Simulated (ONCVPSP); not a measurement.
**BLYP ONCV dataset for uranium, scalar-relativistic all-electron reference.**

ONCVPSP 4.0.1 input, shortened (lines: element, Z, core and valence counts, functional; n l f; lmax; l rc ep ncon nbas qcut; lloc lpopt rc5 dvloc0; l nproj debl; icmod fcfact rcfact), BLYP, scalar-relativistic:

```
  U 92.00   13    5  -106131      upf
    1    0    2.00
    2    0    2.00
    2    1    6.00
    3    0    2.00
    3    1    6.00
    3    2   10.00
    4    0    2.00
    4    1    6.00
    4    2   10.00
    4    3   14.00
    5    0    2.00
    5    1    6.00
    5    2   10.00
    5    3    3.00
    6    0    2.00
    6    1    6.00
    6    2    1.00
    7    0    2.00
    3
    0    2.05    0.00    4    7    4.70
    1    2.50    0.00    4    7    5.60
    2    3.55    0.00    3    7    4.80
    3    1.30    0.00    4    8    8.80
    4    5    1.00   -3.00
    0    2    3.30
    1    2    3.50
    2    1    0.30
    3    2    2.00
    3    4.50    1.05
```

Poles of the logarithmic derivatives, all-electron (AE) and pseudo (PS). s: poles at -1.2 (AE) and -1.2, 4.1 (PS) Ha. p: poles at -0.5, 3.9 (AE) and -0.5, 3.9 (PS) Ha. d: poles at 0.2, 2.1 (AE) and 0.2, 1.9, 4.3 (PS) Ha. f: poles at 2.4 (AE) and 2.4 (PS) Ha. Test radii: s 2.08, p 2.53, d 3.61, f 1.32 bohr.

* Cutoffs needed: 96 Ha and 157 Ha (the cutoffs (Ha) at which the residual kinetic energy of the hardest occupied pseudo-wave falls to 1 and 0.1 mHa per electron)
* Ghost test: ghosts flagged at negative energy: s at -457.8 eV, p at -179.4 eV, d at -102.9 eV; GHOST(+) flagged for s at 115.1 eV; a true bound ghost makes a file unfit for plane-wave use
* Configuration tests: 2 of 4 tests not solved or not reliable
* rms error of d²Exc/dni dnj: 5.40 mHa without and 3.43 mHa with the model core

Run time: the ONCVPSP run behind this took 5.8 s of wall time on one thread (processor not recorded).
